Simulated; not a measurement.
Reactions of `[F][Ga]([Cl])[GeH3]`.

Gas-phase electronic energies from the program, PBE0-D4/def2-TZVP geometries. CCSD(T)/CBS adds triple-zeta CCSD(T) − MP2 to the extrapolated MP2 energy (def2 sets, frozen cores). This one scheme is used for every species. Functionals use def2-TZVPP. No spin–orbit coupling; open shells (•) take unrestricted orbitals. For Ga, Ge outer-core shells are correlated without core-valence functions, which leaves a few kJ/mol of doubt a bond. Scalar relativity is left out up to krypton. Each species was taken in one conformer, which may not be the lowest. Close contacts that the SMILES don't draw, and that count in the energies: Ga···O 2.24 Å in `O[SiH2][CH2][GaH2]`; Ga···O 2.24 Å in `O[SiH]([GeH3])[CH2][GaH2]`.

```tsv
reaction	ωB97M-V (kcal/mol)	CCSD(T)/CBS(def2) (kcal/mol)
`[F][Ga]([Cl])[GeH3]` + `O[SiH2][CH2][GaH2]` → `O[SiH]([GeH3])[CH2][GaH2]` + `[F][GaH][Cl]`	8.6	8.4
`[F][Ga]([Cl])[GeH3]` → `[F][GaH][Cl]` + `[GeH2]`	49.7	52.3
`[F][Ga]([Cl])[GeH3]` + acetic acid → `CC(=O)[O][GeH3]` + `[F][GaH][Cl]`	3.5	3.9
`[F][Ga]([Cl])[GeH3]` + `O=C/C=C\O` → `[F][Ga-]1([Cl])[O]C=CC=[O+]1` + GeH₄	-26.4	-27.0
`[F][Ga]([Cl])[GeH3]` → `[F][Ga][Cl]`• + `[GeH3]`•	69.0	74.5
`[F][Ga]([Cl])[GeH3]` + `OBF` → `O[B](F)[GeH3]` + `[F][GaH][Cl]`	14.8	15.1
`[F][Ga]([Cl])[GeH3]` + `C=C(N)O` → `C=C(N)[O][GeH3]` + `[F][GaH][Cl]`	6.3	6.4
`[F][Ga]([Cl])[GeH3]` + H₂O → `[OH][Ga]([F])[Cl]` + GeH₄	0.7	1.2
`[F][Ga]([Cl])[GeH3]` + H–F → `[F][Ga]([F])[Cl]` + GeH₄	-4.0	-2.2
`[F][Ga]([Cl])[GeH3]` + H₂ → `[Cl][GaH][GeH3]` + H–F	18.5	17.5
```

Largest T1 diagnostic: 0.018, for `O=C/C=C\O`.

Wall-clock times of runs on species here (2 to 14 atoms): PBE0-D4/def2-TZVPP single point (22 runs), 0.05 to 9.5 s each on 2 to 4 threads, plus one NVIDIA H100 GPU for 2 of the runs; PBE0-D4/def2-TZVP vibrational analysis (21 runs), 0.15 s to 4.3 min each on 2 to 4 threads, plus one NVIDIA H100 GPU for 3 of the runs. They ran on various AMD EPYC and Arm Neoverse processors (where recorded). Some hosts and some GPUs were shared, so the times are rough. The program was a development build.
